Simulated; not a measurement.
The numbers below are computed, except where a source is named.
Species: Fr3+. Configuration: [Hg] 6p4. Code: a radial shooting solver on a logarithmic mesh with Libxc functionals. Model: scalar-relativistic Kohn-Sham, exchange-only B88, spin-polarised, spherical densities, finite nucleus; open shells are filled with parallel spins first (spin-orbit coupling, left out, can overturn this in heavy ions); Fermi nuclear charge, rms radius 5.6951 fm.

Normalised radial functions P(r) = r R(r), r in bohr:

r,6s up,6s down
0.001405,0.0633,0.0642
0.0022,0.0820,0.0832
0.003415,0.1001,0.1015
0.005345,0.1111,0.1127
0.008367,0.1010,0.1025
0.01299,0.0528,0.0535
0.02033,-0.0441,-0.0448
0.03182,-0.1493,-0.1515
0.04941,-0.1430,-0.1451
0.07734,0.0686,0.0696
0.1201,0.2383,0.2418
0.188,-0.0621,-0.0631
0.2942,-0.3222,-0.3268
0.4568,0.2415,0.2455
0.715,0.3909,0.3950
1.119,-0.5570,-0.5675
1.738,-0.8887,-0.8864
2.72,-0.3595,-0.3542
4.223,-0.0407,-0.0414
6.609,-0.0007,-0.0008

6s up: eigenvalue -54.147 eV, 5 radial nodes at r = 0.0170, 0.0690, 0.177, 0.394, 0.880 bohr, <r> = 1.72 bohr, 90 % of the charge inside 2.44 bohr. 6s down: eigenvalue -52.489 eV, 5 radial nodes at r = 0.0170, 0.0690, 0.177, 0.394, 0.879 bohr, <r> = 1.71 bohr, 90 % of the charge inside 2.43 bohr.

The run behind this took 0.3 s (wall time) on one thread (processor not recorded).
